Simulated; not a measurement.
A set of 12 reactions (ligand exchange), with CCSD(T)/CBS values in kJ/mol:

```csv
reaction,ΔE
`O[B](F)[GeH2][SiH3]` + CH₃SH → `CSB(O)F` + `[SiH3][GeH3]`,-68.0
`B/C([SiH3])=C\Cl` + `[NH2][AlH][OH]` → `B[O][AlH][NH2]` + `[SiH3]/C=C/Cl`,-120.9
`C[BH][AlH][SiH2]C` + `CC[SeH]` → `CC[Se][SiH2]C` + `C[BH][AlH2]`,-62.4
`[CH3][SnH2][SiH2]Cl` + H–F → `F[SiH2]Cl` + `[CH3][SnH3]`,-109.5
`CC[Si]O[SiH3]` + H–F → `F[Si]O[SiH3]` + `CC`,-206.5
`CNB(Cl)Cl` + CH₃OH → `COB(Cl)Cl` + CH₃NH₂,0.9
`[SiH3]/N=C/Cl` + `OB(O)[SiH3]` → `OB([SiH3])O[SiH3]` + `N=CCl`,-54.8
`O[SiH2]/C=C\[SiH](O)O` + `[OH][AlH2]` → `O[SiH2][O][AlH2]` + `C=C[SiH](O)O`,-131.2
`CC[SiH2][AlH2]` + HBr → `[AlH2][Br]` + `CC[SiH3]`,-171.8
`[SiH3]OBS` + `NN` → `NN[SiH3]` + `OBS`,45.0
`[GeH3][SiH2][SiH2][SiH2][GeH3]` + H–F → `[F][GeH3]` + `[SiH3][SiH2][SiH2][GeH3]`,-20.0
`[SiH3]SS` + `[OH][Cd][Cl]` → `[SiH3][O][Cd][Cl]` + `SS`,-47.9
```

Calculated with an electronic-structure code (gas phase, PBE0-D4/def2-TZVP geometries, no zero-point term in ΔE). CCSD(T)/CBS adds triple-zeta CCSD(T) − MP2 to the extrapolated MP2 energy (def2 sets, frozen cores). This one scheme is used for every species. Double bonds are as drawn, so ΔE can hold a change between cis and trans. Functionals use def2-TZVPP. B3LYP here is the variant with VWN-RPA as its local correlation; programs differ in this. def2 core potentials past Kr. For Br, Cd, Ge, Se, Sn outer-core shells are correlated without core-valence functions, which leaves a few kJ/mol of doubt a bond. Scalar relativity is left out up to krypton. Each species was taken in one conformer, which may not be the lowest.

Question: Give the mean, mean absolute and largest difference (level minus CCSD(T)/CBS, kJ/mol) for: PBE-D4, r2SCAN-D4, PBE0-D4, B3LYP-D4, ωB97X-V, B2PLYP, PBE0, B3LYP, MP2/def2-TZVPP, CCSD(T)/def2-TZVPP, HF/def2-QZVPP, MP2/def2-QZVPP, SCS-MP2/def2-QZVPP, MP2/CBS(def2). (An estimate is asked.)

Answer: The calculation gave: 
```
             level   mean  mean absolute  largest
            PBE-D4    8.5           10.3     21.5
         r2SCAN-D4   -1.6            5.2     -9.2
           PBE0-D4    5.0            6.7     12.2
          B3LYP-D4   -1.9            4.3    -11.0
           ωB97X-V   -3.8            5.1    -16.2
            B2PLYP   -6.4            7.7    -21.3
              PBE0    2.1            5.7     13.2
             B3LYP   -6.8            9.6    -27.3
    MP2/def2-TZVPP   -2.8            3.8     -7.7
CCSD(T)/def2-TZVPP   -1.5            3.1     -7.5
     HF/def2-QZVPP  -21.2           22.9    -51.7
    MP2/def2-QZVPP   -2.2            3.6    -10.5
SCS-MP2/def2-QZVPP   -6.0            6.3    -16.5
     MP2/CBS(def2)   -1.2            3.9    -12.7
```

The largest T1 diagnostic in the set is 0.015, for `[OH][Cd][Cl]` (customary mark 0.02).

CCSD(T)/CBS is a level of theory with its own doubt, and the functionals carry their triple-zeta basis error, so these figures describe this set and don't rank the functionals.

Wall-clock times of runs on species here (2 to 17 atoms): PBE-D4/def2-TZVPP single point (46 runs), 0.2 to 6.5 s each on 2 to 8 threads, plus one NVIDIA H100 GPU for 3 of the runs; B3LYP-D4/def2-TZVPP single point (46 runs), 0.25 to 12 s each on 2 to 8 threads, plus one NVIDIA H100 GPU for 3 of the runs; wB97X-V/def2-TZVPP single point (46 runs), 0.4 to 15 s each on 2 to 8 threads, plus one NVIDIA H100 GPU for 3 of the runs; CCSD(T)/def2-QZVPP single point (11 runs), 0.75 s to 4.8 min each on 2 to 4 threads, plus one NVIDIA H100 GPU for 3 of the runs; PBE0-D4/def2-TZVP relaxation (46 runs), 0.76 s to 12 min each on 2 to 8 threads, plus one NVIDIA H100 GPU for 3 of the runs; PBE0-D4/def2-TZVP vibrational analysis (37 runs), 1.2 s to 3 min each on 2 to 8 threads. They ran on various AMD EPYC, Arm Neoverse and Intel Xeon processors (where recorded). Some hosts and some GPUs were shared, and the program was a development build.
